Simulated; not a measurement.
Fm III, configuration [Rn] 5f12. Calculated with a radial shooting solver on a logarithmic mesh with Libxc functionals: Dirac Kohn-Sham, LDA (Slater exchange, Perdew-Zunger correlation), spin-unpolarised, spherical densities, finite nucleus; open shells are shared between the two j in proportion to 2j + 1; Fermi nuclear charge, rms radius 5.89 fm (estimated from 0.836 A^(1/3) + 0.57 fm).

Spin-orbit splittings of the eigenvalues, e(l+1/2) - e(l-1/2), with zeta = 2 splitting/(2l+1) and mean radii in bohr:

| shell | occ. | splitting (eV) | zeta (eV) | <r> j=l-1/2 | <r> j=l+1/2 |
|---|---|---|---|---|---|
| 2p | 6 | 5840 | 3893 | 0.03952 | 0.05090 |
| 3p | 6 | 1375 | 916.4 | 0.1209 | 0.1412 |
| 3d | 10 | 264.4 | 105.7 | 0.1211 | 0.1270 |
| 4p | 6 | 373.4 | 248.9 | 0.2761 | 0.3150 |
| 4d | 10 | 66.32 | 26.53 | 0.3086 | 0.3197 |
| 4f | 14 | 18.42 | 5.264 | 0.3023 | 0.3076 |
| 5p | 6 | 97.31 | 64.88 | 0.5837 | 0.6658 |
| 5d | 10 | 14.38 | 5.750 | 0.7280 | 0.7562 |
| 5f | 12 | 1.975 | 0.5644 | 1.092 | 1.134 |
| 6p | 6 | 14.80 | 9.868 | 1.398 | 1.677 |
| 6d | 0 | 0.8223 | 0.3289 | 2.537 | 2.672 |
| 6f | 0 | 0.01828 | 0.005222 | 7.308 | 7.373 |
| 7p | 0 | 1.854 | 1.236 | 3.780 | 4.379 |

Time and hardware: the run behind this needed 0.22 s (wall time) on one thread (processor not recorded).
